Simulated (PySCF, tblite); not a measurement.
Species: CH4BF3GeO2.
Structure used (PBE0-D3(BJ)/def2-SVP), in Å, numbered top down from 1:
```
atom  x, y, z in Å
O1     1.1993    1.5561    0.4173
B2     1.3860    0.3713   -0.2119
O3     2.5307    0.1324   -0.8868
Ge4   -0.0678   -1.1119   -0.1390
C5    -1.7628   -0.0961    0.2115
F6    -2.7864   -0.8250    0.6536
F7    -2.1797    0.5693   -0.8730
F8    -1.5257    0.8531    1.1668
H9     0.3438    1.6341    0.8573
H10    3.1353    0.8858   -0.8419
H11   -0.3029   -1.9251   -1.4190
H12    0.0690   -2.0721    1.0554
```

Jobs on this species (12 atoms, 90 electrons) with PySCF (density fitting) and tblite. Hardware of each: an Intel Xeon at 2.50 GHz with one thread (shared host). Other jobs ran on the host; a repeat could differ by tens of per cent or more.

```json
{"level and settings": "PBE0/pcSseg-1", "work": "shieldings, charges and field gradients", "basis functions": "180", "SCF cycles": "?", "wall time": "?"}
{"level and settings": "B3LYP/pcJ-1", "work": "spin–spin couplings from 9 perturbed nuclei, spin–dipole term for 4 of them", "basis functions": "270", "SCF cycles": "?", "wall time": "?"}
{"level and settings": "GFN2-xTB", "work": "L-BFGS relaxation", "basis functions": "–", "SCF cycles": "–", "wall time": "–"}
{"level and settings": "HF/pcSseg-1", "work": "shieldings", "basis functions": "180", "SCF cycles": "10", "wall time": "31 s"}
{"level and settings": "CAM-B3LYP/def2-SVPD", "work": "10 singlets by full TDDFT, 4 Tamm–Dancoff triplets, polarisability, ΔSCF ions", "basis functions": "225", "SCF cycles": "11", "wall time": "8.2 min"}
```

Q: Fill in the missing figures.

A: 
- PBE0/pcSseg-1; shieldings, charges and field gradients: 80 s, 12 SCF cycles
- B3LYP/pcJ-1; spin–spin couplings from 9 perturbed nuclei, spin–dipole term for 4 of them: 3.5 min, 12 SCF cycles
